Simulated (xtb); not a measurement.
xtb input:

```bash
xtb mol.xyz --gfn 1 --sp --chrg -1 --uhf 0
```
mol.xyz:
```
3

Ge     0.20970819    -0.16279412     0.26906881
O      0.90778365     0.08363465    -1.24146200
F     -1.55254792     0.50448164     0.14683270
```

### Question
Predict the final energy.

### Answer
-11.73066 Eh (GFN1-xTB).
